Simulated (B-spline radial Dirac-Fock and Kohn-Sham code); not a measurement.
**Am: scattering cross sections and density moments**

System: the free americium atom in the configuration [Rn] 5f6 7s2 7p1 (not the ground configuration).

The run's input, task.json:

```json
{"items": [{
  "Z": 95,
  "q": 0,
  "cfg": [[1, 0, 2], [2, 0, 2], [2, 1, 6], [3, 0, 2], [3, 1, 6], [3, 2, 10], [4, 0, 2], [4, 1, 6], [4, 2, 10], [4, 3, 14], [5, 0, 2], [5, 1, 6], [5, 2, 10], [5, 3, 6], [6, 0, 2], [6, 1, 6], [7, 0, 2], [7, 1, 1]],
  "A": 243,
  "rrms": 5.9048,
  "do": ["scatter"],
  "s": [0.0, 0.05, 0.1, 0.15, 0.2, 0.25, 0.3, 0.35, 0.4, 0.45, 0.5, 0.6, 0.7, 0.8, 0.9, 1.0, 1.1, 1.2, 1.4, 1.6, 1.8, 2.0, 2.5, 3.0, 3.5, 4.0, 5.0, 6.0],
  "pz": [0, 0.1, 0.2, 0.3, 0.4, 0.5, 0.6, 0.8, 1.0, 1.2, 1.4, 1.6, 1.8, 2.0, 2.5, 3.0, 4.0, 5.0, 7.0, 10.0, 15.0, 20.0, 30.0, 40.0, 60.0, 100.0],
  "hv_scatter": [2000, 10000, 17479.3, 20000, 30000, 50000, 100000, 200000]
}]}
```

Command: `python xray_run.py task.json out`

Calculated with a radial finite-basis atomic code, using configuration-average Dirac-Fock orbitals.

```
Sum of ⟨r⟩                          : 61.07 bohr
Sum of ⟨r²⟩                         : 121.1 bohr²
Sum of ⟨1/r⟩                        : 833.98 per bohr
Langevin diamagnetic susceptibility : -95.9 × 10⁻⁶ cm³/mol
Lamb shielding (α²/3)Σ⟨1/r⟩         : 14800 ppm
```

Coherent scattering is the Thomson cross section weighted by f₀², without anomalous dispersion; incoherent scattering is Klein-Nishina weighted by S. The Lamb formula is the non-relativistic shielding expression. Electron correlation is left out.

| hν (keV) | coherent (b) | incoherent (b) | incoherent per electron (b) |
| --- | --- | --- | --- |
| 2 | 5196 | 4.272 | 0.0450 |
| 10 | 2328 | 17.73 | 0.187 |
| 17.4793 | 1345 | 25.07 | 0.264 |
| 20 | 1149 | 26.81 | 0.282 |
| 30 | 678.6 | 31.71 | 0.334 |
| 50 | 329.7 | 36.68 | 0.386 |
| 100 | 108.5 | 38.70 | 0.407 |
| 200 | 32.67 | 35.32 | 0.372 |

Incoherent scattering overtakes coherent scattering between 100 and 200 keV.
